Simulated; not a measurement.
Species: C₄H₁₀OSi, net charge 0, singlet state. SMILES: [SiH2](CC(=O)C)C
Geometry from a B3LYP-D3(BJ)/def2-TZVP optimisation:
```
C
H 1 1.0916
H 1 1.0918 2 109.43
C 1 1.5031 2 109.17 3 -122.65
O 4 1.2126 1 121.63 2 -34.23
C 4 1.5122 5 121.69 1 178.18
H 6 1.0874 4 110.14 5 -7.39
H 6 1.0924 7 110.17 4 122.31
H 6 1.0934 7 109.46 8 117.38
Si 1 1.9014 2 107.08 3 117.27
H 10 1.4838 1 107.68 2 -66.05
H 10 1.4853 11 108.01 1 116.71
C 10 1.8673 11 111.32 12 121.76
H 13 1.0910 10 110.43 11 175.10
H 13 1.0915 14 108.61 10 -122.04
H 13 1.0916 14 107.71 15 -116.96
```
Charge 0, spin multiplicity 1.

Wanted: atomisation energy (electronic, to ground-state atoms), in kcal/mol. Correlated levels leave the core frozen unless marked. Open shells are spin-unrestricted. No spin-orbit coupling. Non-relativistic. The coupled-cluster limit lacks core correlation, which all-electron functionals hold. CBS marks a two-point X^-3 extrapolation of the correlation energy; Hartree-Fock from the larger set. [CCSD(T)-MP2]/basis is that difference in the basis named.

```tsv
level	program	atomisation energy (kcal/mol)
HF/6-31G*	unnamed code	1108.0
HF/cc-pV(D+d)Z	unnamed code	1095.9
HF/aug-cc-pV(T+d)Z	unnamed code	1115.1
PBE/def2-TZVPD	unnamed code	1511.3
r2SCAN-D4/def2-TZVPD	unnamed code + dftd4	1497.5
PBE0/STO-3G	unnamed code	1786.7
BHLYP/def2-TZVPD	unnamed code	1447.0
r2SCANh-D4/def2-TZVPD	unnamed code + dftd4	1489.9
r2SCAN0/def2-TZVPD	unnamed code	1476.7
B2GP-PLYP-D4/def2-TZVPD	unnamed code + dftd4	1474.8
RPA@PBE/cc-pV(T+d)Z	unnamed code	1397.6
MP2/6-31G*	unnamed code	1377.2
MP2/aug-cc-pV(T+d)Z	unnamed code	1483.1
MP2/cc-pV(T+d)Z	unnamed code	1475.3
MP2/CBS(cc-pV(T+d)Z,cc-pV(Q+d)Z)	unnamed code	1511.8
RI-MP2/CBS(aug-cc-pV(T+d)Z,aug-cc-pV(Q+d)Z)	unnamed code	1511.8
RI-MP2/CBS(cc-pV(T+d)Z,cc-pV(Q+d)Z)	unnamed code	1511.7
SCS-MP2/cc-pV(T+d)Z	unnamed code	1471.3
RI-MP2/CBS(cc-pV(T+d)Z,cc-pV(Q+d)Z)+[CCSD(T)-MP2]/cc-pV(D+d)Z	unnamed code	1495.4
RI-MP2/CBS(cc-pV(T+d)Z,cc-pV(Q+d)Z)+[CCSD(T)-MP2]/cc-pV(Q+d)Z	unnamed code	1493.6
CCSD(T)/CBS(cc-pV(T+d)Z,cc-pV(Q+d)Z)	unnamed code	1493.1
```
